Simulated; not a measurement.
C6H4OZr (`C#[C][Zr]([OH])([C]#C)[C]#C`), relaxed with RKS PBE0-D4/def2-TZVP from a GFN2-xTB geometry. The force threshold is 0.005 eV/Å; the program also tests the step.

The species carries charge 0 and has multiplicity 1. Zr: def2 effective core potential.

Start:

```xyz
12

C     0.391   -3.151   -0.944
C     0.308   -2.041   -0.469
Zr    0.167   -0.021    0.453
O     0.745   -0.087    2.237
C    -1.949    0.659    0.356
C    -3.096    1.044    0.307
C     1.399    1.403   -0.733
C     2.058    2.204   -1.358
H     0.457   -4.121   -1.365
H     0.984   -0.167    3.163
H    -4.100    1.379    0.262
H     2.636    2.899   -1.909
```

```tsv
step	energy (eV)	largest force (eV/Å)	largest move (Å)
1	-9604.3470	1.093	0.000
2	-9604.3746	0.514	0.090
3	-9604.4033	0.062	0.031
4	-9604.4037	0.017	0.012
5	-9604.4037	0.124	0.030
6	-9604.4044	0.024	0.017
7	-9604.4044	0.002	0.006
8	-9604.4045	0.003	0.007
```

End:

```xyz
12

C     0.386   -3.115   -0.951
C     0.306   -2.016   -0.438
Zr    0.138   -0.014    0.422
O     0.722   -0.072    2.212
C    -1.943    0.649    0.382
C    -3.100    1.017    0.319
C     1.396    1.388   -0.683
C     2.073    2.162   -1.332
H     0.454   -4.079   -1.404
H     1.019   -0.101    3.118
H    -4.116    1.339    0.260
H     2.666    2.841   -1.904
```

It took 25 s on 2 threads of an AMD EPYC 7R13 on a shared host and a share of an NVIDIA H100 80 GB, with 0.92 GiB of host memory at the peak.
